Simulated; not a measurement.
Reactions of C₂H₁₀BNSi, SMILES `CBN(C)[SiH3]`.

Program: an electronic-structure code. Geometries: PBE0-D4/def2-TZVP. ΔE: electronic, gas phase. CCSD(T)/CBS adds triple-zeta CCSD(T) − MP2 to the extrapolated MP2 energy (def2 sets, frozen cores). This one scheme is used for every species. DFT in def2-TZVPP. B3LYP here is the variant with VWN-RPA as its local correlation; programs differ in this. Triplets are unrestricted, without spin–orbit coupling. def2 core potentials past Kr. For Br, Ga, Sn outer-core shells are correlated without core-valence functions, which leaves a few kJ/mol of doubt a bond. Scalar relativity is left out up to krypton. Each species was taken in one conformer, which may not be the lowest.

```
                                                         reaction  B3LYP-D4 (eV)  B2PLYP (eV)  CCSD(T)/def2-SVP (eV)  CCSD(T)/CBS(def2) (eV)
          `CBN(C)[SiH3]` + `C[SiH2]N` → `CBN[SiH2]C` + `CN[SiH3]`          -0.02         0.00                  -0.04                    0.02
                                   `CBN(C)[SiH3]` → `CB[SiH](C)N`           0.87         0.87                   1.22                    0.83
     `CBN(C)[SiH3]` + `[NH2][GaH2]` → `CB[NH][GaH2]` + `CN[SiH3]`           0.11         0.10                   0.14                    0.14
               `CBN(C)[SiH3]` → `BN(C)[SiH3]` + `[CH2]` (triplet)           4.85         4.82                   4.71                    4.93
                               `CBN(C)[SiH3]` → `CBNC` + `[SiH2]`           2.71         2.70                   2.55                    2.78
`CBN(C)[SiH3]` + `O[SiH2][SiH3]` → `CBO[SiH2][SiH3]` + `CN[SiH3]`          -0.08        -0.05                  -0.09                   -0.01
   `CBN(C)[SiH3]` + `[OH][Sn][Br]` → `[SiH3][O][Sn][Br]` + `CBNC`          -0.87        -0.88                  -0.93                   -0.84
      `CBN(C)[SiH3]` + `C=N[SiH2]N` → `C=N[SiH2]N[SiH3]` + `CBNC`          -0.26        -0.26                  -0.30                   -0.23
```

Largest T1 diagnostic: 0.015, for `[OH][Sn][Br]`.

Wall times of runs on species here (3 to 15 atoms): PBE0-D4/def2-TZVPP single point (17 runs), 0.25 to 5.5 s each; CCSD(T)/def2-SVP single point (17 runs), 0.15 to 13 s each; PBE0-D4/def2-TZVP relaxation (17 runs), 1.3 s to 3.9 min each; PBE0-D4/def2-TZVP vibrational analysis (17 runs), 0.9 s to 4.3 min each. They ran on 2 to 4 threads of various AMD EPYC, Arm Neoverse and Intel Xeon processors (where recorded). Some hosts were shared with other jobs. The program was a development build.
